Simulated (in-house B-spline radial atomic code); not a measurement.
The numbers below are computed, except where a source is named.
# C6 from the polarisability at imaginary frequency: Cn

BP86 linear response of the closed shell [Rn] 5f14 6d10 7s2, from a B-spline radial code for spherical atoms; scalar-relativistic (spin-free one-electron X2C), finite nucleus, no spin-orbit coupling; shells from n = 5 respond.

The dispersion coefficient of two like species is C6 = (3/π) ∫ α(iu)² du from 0 to ∞.

```json
{"u (hartree)": "0", "α(iu) (bohr³)": "28.83"}
{"u (hartree)": "0.03", "α(iu) (bohr³)": "28.69"}
{"u (hartree)": "0.07", "α(iu) (bohr³)": "28.07"}
{"u (hartree)": "0.12", "α(iu) (bohr³)": "26.75"}
{"u (hartree)": "0.2", "α(iu) (bohr³)": "23.95"}
{"u (hartree)": "0.3", "α(iu) (bohr³)": "20.31"}
{"u (hartree)": "0.45", "α(iu) (bohr³)": "15.85"}
{"u (hartree)": "0.7", "α(iu) (bohr³)": "11.06"}
{"u (hartree)": "1", "α(iu) (bohr³)": "7.788"}
{"u (hartree)": "1.5", "α(iu) (bohr³)": "4.923"}
{"u (hartree)": "2.5", "α(iu) (bohr³)": "2.558"}
{"u (hartree)": "5", "α(iu) (bohr³)": "0.9683"}
```

**Question.** Fit one oscillator, α(iu) = α(0)/(1 + u²/ω²), through u = 0.45 and estimate C6.

**Answer.** From α(0)/α(iu) − 1 = 28.83/15.85 − 1 = 0.8189, ω = u/√0.8189 = 0.4973 hartree (13.5 eV). London's formula gives C6 = (3/4) α(0)² ω = 0.75 × 28.83² × 0.4973 = 310 hartree·bohr⁶, and the oscillator holds f = α(0) ω² = 7.13 electrons, of a sum of oscillator strengths of 57.6.

**Question.** How does that compare with the full integral?

**Answer.** The program's quadrature over all excitations gives C6 = 339.6, so the single oscillator is off by -8.7 %. At the last point the fit gives α = 0.282 against 0.968: higher excitations, and deeper shells where there are any, keep the true curve higher at large u.

Time and hardware: the calculation behind this took 7.3 s (wall time) on one thread of Arm Neoverse N1. The host was shared with other jobs, which can slow a run.
